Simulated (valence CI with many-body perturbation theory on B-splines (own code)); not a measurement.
# E1 line list for Cf XVIII

Method: relativistic CI+MBPT: three valence electrons over a frozen Dirac-Fock core [Xe] 4f14 5d10, radial functions for each j: 7 s, 7 p, 7 d, 7 f, 4 g, 2 h, with the one-electron correlation potential Σ1 (screened to all orders), the two-electron term Σ2, the three-electron term Σ3, Breit, model QED; selected single and double excitations, second order for the rest, scaled by the run's own slope (own B-spline code, finite nucleus).

No measured spectrum was set against this ion. As an estimate, terms of the open shell hold to a few per cent of their energy, and close levels can change places; configurations with another count of f electrons can be misplaced by thousands of cm⁻¹.

Lines 51 to 100 of 580 in falling wavelength, among levels below 99.928 eV, chosen from the strongest by gf and those to the six lowest levels. Wavelengths and rates use the calculated energies, so an error of 5000 cm⁻¹ moves a line at 42.42 nm by 2.1 % and its rate by three times that or more. Electric multipoles are in the length gauge, E1 and E2 with the static RPA response of the core. Weak lines are less certain than strong ones. Lines between different terms over intervals too small for the method are left out, as are lines whose strength nearly cancels. Where a level lies close to another of its J and parity, the split of strength between their lines is uncertain. The highest levels of a list are the least certain.

Levels are named by their leading jj configuration (3d3/2^4 stands for four electrons in 3d with j = 3/2), which in mixed levels can hold well under half, so a name can repeat and another be missing. Letters in brackets count levels of one name in rising energy.

| λ vac (nm) | Upper | Lower | A (s⁻¹) | S (a.u.) with core polarisation | S without |
| --- | --- | --- | --- | --- | --- |
| 42.42 | (5f5/2 5f7/2^2) J=7/2 [b] | (5f7/2^2 6s) J=9/2 | 9.21e+08 | 2.78e-01 | 4.11e-01 |
| 42.41 | (5f5/2 5f7/2 6p1/2) J=1/2 [a] | (5f5/2 5f7/2 6s) J=3/2 [b] | 1.80e+09 | 1.35e-01 | 1.99e-01 |
| 42.28 | (5f7/2^2 6p1/2) J=7/2 | (5f7/2^2 6s) J=7/2 | 1.20e+09 | 3.57e-01 | 5.26e-01 |
| 42.26 | (5f5/2 5f7/2 6p1/2) J=7/2 [a] | (5f5/2 5f7/2 6s) J=5/2 [a] | 5.40e+08 | 1.61e-01 | 2.36e-01 |
| 42.19 | (5f5/2 5f7/2 6p1/2) J=7/2 [a] | (5f5/2 5f7/2 6s) J=9/2 [b] | 8.97e+08 | 2.66e-01 | 3.93e-01 |
| 42.16 | (5f7/2 6s 6p1/2) J=9/2 | (5f7/2 6s^2) J=7/2 | 2.12e+09 | 7.84e-01 | 1.16e+00 |
| 42.13 | (5f7/2^2 6p1/2) J=7/2 | (5f7/2 6s 6p1/2) J=9/2 | 7.07e+08 | 2.09e-01 | 3.09e-01 |
| 42.09 | (5f5/2^2 5f7/2) J=11/2 [b] | (5f5/2 5f7/2 6s) J=11/2 [a] | 7.70e+08 | 3.40e-01 | 5.02e-01 |
| 41.99 | (6s 6p1/2 6p3/2) J=5/2 [b] | (6s^2 6p3/2) J=3/2 | 1.13e+09 | 2.47e-01 | 3.81e-01 |
| 41.97 | (5f5/2 5f7/2 6s) J=1/2 | (6s^2 6p1/2) J=1/2 | 1.39e+09 | 1.02e-01 | 1.53e-01 |
| 41.84 | (5f5/2 6s 6p1/2) J=5/2 [b] | (5f5/2 6s^2) J=5/2 | 1.75e+09 | 3.79e-01 | 5.66e-01 |
| 41.84 | (5f5/2 5f7/2^2) J=9/2 [a] | (5f5/2 5f7/2 6s) J=9/2 [a] | 4.79e+08 | 1.73e-01 | 2.54e-01 |
| 41.81 | (5f5/2 5f7/2 6p1/2) J=5/2 [a] | (5f5/2 5f7/2 6s) J=7/2 [b] | 1.29e+09 | 2.79e-01 | 4.12e-01 |
| 41.81 | (5f7/2^2 6p1/2) J=11/2 | (5f5/2 5f7/2 6s) J=11/2 [b] | 1.51e+09 | 6.54e-01 | 9.64e-01 |
| 41.79 | (5f5/2 5f7/2 6p1/2) J=5/2 [a] | (5f5/2 5f7/2 6s) J=5/2 [a] | 1.45e+09 | 3.14e-01 | 4.63e-01 |
| 41.75 | (5f5/2 6p1/2 6p3/2) J=5/2 [b] | (5f7/2 6s 6p3/2) J=5/2 [a] | 6.47e+08 | 1.39e-01 | 2.14e-01 |
| 41.72 | (5f5/2^2 6p1/2) J=9/2 | (5f5/2^2 6s) J=7/2 | 3.97e+09 | 1.42e+00 | 2.09e+00 |
| 41.70 | (5f7/2 6s 6p1/2) J=5/2 | (5f7/2 6s^2) J=7/2 | 2.51e+09 | 5.40e-01 | 8.05e-01 |
| 41.61 | (5f5/2^2 5f7/2) J=5/2 [a] | (5f5/2^2 6s) J=3/2 | 5.62e+08 | 1.20e-01 | 1.77e-01 |
| 41.58 | (5f5/2 5f7/2 6p1/2) J=5/2 [b] | (5f5/2 5f7/2 6s) J=3/2 [b] | 1.18e+09 | 2.52e-01 | 3.71e-01 |
| 41.48 | (5f5/2 5f7/2 6p1/2) J=3/2 [a] | (5f5/2 5f7/2 6s) J=5/2 [b] | 3.63e+09 | 5.12e-01 | 7.55e-01 |
| 41.47 | (5f5/2 5f7/2^2) J=7/2 [c] | (5f7/2 6s 6p1/2) J=7/2 [b] | 1.00e+09 | 2.82e-01 | 4.20e-01 |
| 41.46 | (5f5/2 5f7/2 6p1/2) J=3/2 [a] | (5f5/2 5f7/2 6s) J=3/2 [a] | 1.64e+09 | 2.30e-01 | 3.39e-01 |
| 41.45 | (5f5/2 5f7/2^2) J=1/2 | (5f5/2^2 6s) J=1/2 | 2.87e+09 | 2.01e-01 | 2.97e-01 |
| 41.42 | (5f5/2 5f7/2^2) J=13/2 [b] | (5f5/2 5f7/2 6s) J=11/2 [b] | 1.19e+09 | 5.85e-01 | 8.59e-01 |
| 41.40 | (5f7/2 6s 6p1/2) J=7/2 [a] | (5f5/2 6s^2) J=5/2 | 1.41e+08 | 3.94e-02 | 5.87e-02 |
| 41.38 | (5f7/2^3) J=11/2 | (5f7/2^2 6s) J=11/2 | 7.26e+08 | 3.05e-01 | 4.51e-01 |
| 41.33 | (5f5/2 5f7/2^2) J=9/2 [a] | (5f5/2 5f7/2 6s) J=11/2 [a] | 1.46e+09 | 5.10e-01 | 7.53e-01 |
| 41.32 | (5f5/2^2 6p1/2) J=3/2 | (5f5/2 6s 6p1/2) J=5/2 [a] | 1.07e+09 | 1.50e-01 | 2.21e-01 |
| 41.31 | (5f7/2^2 6p1/2) J=1/2 | (5f7/2^2 6s) J=1/2 | 6.30e+09 | 4.38e-01 | 6.47e-01 |
| 41.27 | (5f7/2^3) J=9/2 | (5f7/2^2 6s) J=9/2 | 4.24e+08 | 1.47e-01 | 2.17e-01 |
| 41.15 | (5f5/2 5f7/2 6p1/2) J=9/2 [a] | (5f5/2 5f7/2 6s) J=9/2 [a] | 1.37e+09 | 4.71e-01 | 6.95e-01 |
| 41.11 | (5f7/2^2 6p1/2) J=9/2 | (5f7/2^2 6s) J=7/2 | 1.83e+09 | 6.29e-01 | 9.24e-01 |
| 41.09 | (5f7/2 6s 6p1/2) J=7/2 [b] | (5f7/2 6s^2) J=7/2 | 3.11e+09 | 8.52e-01 | 1.27e+00 |
| 41.08 | (5f5/2 5f7/2 6p1/2) J=11/2 [a] | (5f5/2 5f7/2 6s) J=9/2 [a] | 5.28e+08 | 2.17e-01 | 3.18e-01 |
| 40.95 | (5f7/2^3) J=5/2 | (5f7/2^2 6s) J=5/2 | 7.22e+08 | 1.47e-01 | 2.17e-01 |
| 40.93 | (5f5/2 5f7/2 6p1/2) J=9/2 [b] | (5f5/2 5f7/2 6s) J=7/2 [b] | 9.36e+08 | 3.17e-01 | 4.65e-01 |
| 40.90 | (5f7/2^2 6p1/2) J=5/2 | (5f7/2^2 6s) J=3/2 | 2.28e+09 | 4.62e-01 | 6.80e-01 |
| 40.86 | (5f5/2 5f7/2^2) J=7/2 [c] | (5f7/2 6s 6p1/2) J=5/2 | 5.94e+08 | 1.60e-01 | 2.37e-01 |
| 40.85 | (5f5/2 5f7/2 6p1/2) J=9/2 [b] | (5f5/2 5f7/2 6s) J=9/2 [b] | 1.36e+09 | 4.57e-01 | 6.75e-01 |
| 40.81 | (5f5/2^2 5f7/2) J=7/2 [a] | (5f5/2^2 6s) J=9/2 | 2.35e+07 | 6.32e-03 | 9.33e-03 |
| 40.80 | (5f5/2 5f7/2 6s) J=3/2 [a] | (5f5/2 6s^2) J=5/2 | 8.81e+07 | 1.18e-02 | 1.77e-02 |
| 40.78 | (5f5/2 5f7/2 6s) J=5/2 [b] | (5f5/2 6s^2) J=5/2 | 6.27e+07 | 1.26e-02 | 1.87e-02 |
| 40.77 | (5f7/2^3) J=11/2 | (5f5/2 5f7/2 6s) J=13/2 | 1.91e+09 | 7.68e-01 | 1.13e+00 |
| 40.72 | (6p1/2^2 6p3/2) J=3/2 | (6s 6p1/2 6p3/2) J=3/2 [b] | 1.18e+09 | 1.57e-01 | 2.41e-01 |
| 40.71 | (5f5/2 5f7/2 6p1/2) J=7/2 [a] | (5f5/2 5f7/2 6s) J=9/2 [a] | 2.15e+09 | 5.72e-01 | 8.45e-01 |
| 40.70 | (5f7/2^2 6p1/2) J=13/2 [a] | (5f7/2^2 6s) J=13/2 | 2.24e+09 | 1.04e+00 | 1.54e+00 |
| 40.68 | (5f5/2^2 6p1/2) J=5/2 | (5f5/2^2 6s) J=5/2 | 8.41e+08 | 1.68e-01 | 2.47e-01 |
| 40.68 | (5f5/2 5f7/2 6p1/2) J=11/2 [b] | (5f7/2^2 6s) J=11/2 | 1.28e+09 | 5.10e-01 | 7.51e-01 |
| 40.67 | (5f5/2 5f7/2 6p1/2) J=7/2 [b] | (5f5/2 5f7/2 6s) J=7/2 [b] | 1.37e+09 | 3.65e-01 | 5.38e-01 |

Run time: the run behind this took 95 s (wall time) on one thread of Intel Xeon at 2.3 GHz. The host was shared with other jobs.
